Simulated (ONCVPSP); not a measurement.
**Logarithmic derivatives: H, ONCV**

hydrogen, optimised norm-conserving Vanderbilt (ONCV), made with ONCVPSP 4.0.1 (LDA (Perdew-Wang 92), fully relativistic). Core none, reference 1s1. Waves: 1s: rc 0.95 bohr, ncon 4, nbas 7, qcut 7.5 1/bohr, local; p scattering state at 0.14 Ha: rc 0.95 bohr, ncon 4, nbas 7, qcut 7.5 1/bohr, 3 projectors, debl 3.7 Ha. Local part: the s channel. Core correction: none.

Open shells are filled in proportion to 2j + 1.

The phase is arctan(r·R′/R) of the radial function R(r), unwrapped; energies in Ha, scanned from -2 to 5 Ha. A pole is an energy at which the radial function vanishes at the test radius. The pseudo phase is shifted by a multiple of π to meet the all-electron one at the reference energy, and phase errors are pseudo minus all-electron; the curves can meet again beyond the range given. Levels narrower than the energy grid can be missing from the lists of poles.

```tsv
channel	radius (bohr)	reference energy (Ha)	poles, all-electron	poles, pseudo	unbroken range about the reference energy with phases within 0.05 rad	phase error 1 Ha above the reference energy (rad)
s	0.97	-0.23	2.94	3.01	the whole range	+0.001
p3/2	0.97	0.14	none	none	the whole range	-0.000
p1/2	0.97	0.14	none	none	the whole range	-0.000
```

Phases in the p3/2 channel:

```tsv
E (Ha)	all-electron	pseudo
-1.98	0.937	0.937
-1.80	0.914	0.914
-1.62	0.890	0.890
-1.44	0.863	0.863
-1.26	0.834	0.834
-1.08	0.802	0.802
-0.90	0.768	0.768
-0.72	0.730	0.730
-0.54	0.689	0.689
-0.36	0.643	0.643
-0.18	0.594	0.594
0.00	0.539	0.539
0.18	0.479	0.479
0.36	0.413	0.413
0.54	0.341	0.341
0.72	0.264	0.264
0.90	0.181	0.181
1.08	0.093	0.093
1.26	0.000	0.000
1.44	-0.095	-0.095
1.62	-0.191	-0.191
1.80	-0.287	-0.287
1.98	-0.381	-0.381
2.16	-0.470	-0.471
2.34	-0.556	-0.556
2.52	-0.636	-0.636
2.70	-0.710	-0.710
2.88	-0.778	-0.778
3.06	-0.841	-0.841
3.24	-0.898	-0.898
3.42	-0.951	-0.951
3.60	-0.998	-0.998
3.78	-1.042	-1.042
3.96	-1.081	-1.081
4.14	-1.118	-1.118
4.32	-1.151	-1.151
4.50	-1.182	-1.182
4.68	-1.210	-1.210
4.86	-1.236	-1.236
```

Cost: the ONCVPSP run behind this needed 2.4 s of wall time on one thread (processor not recorded).
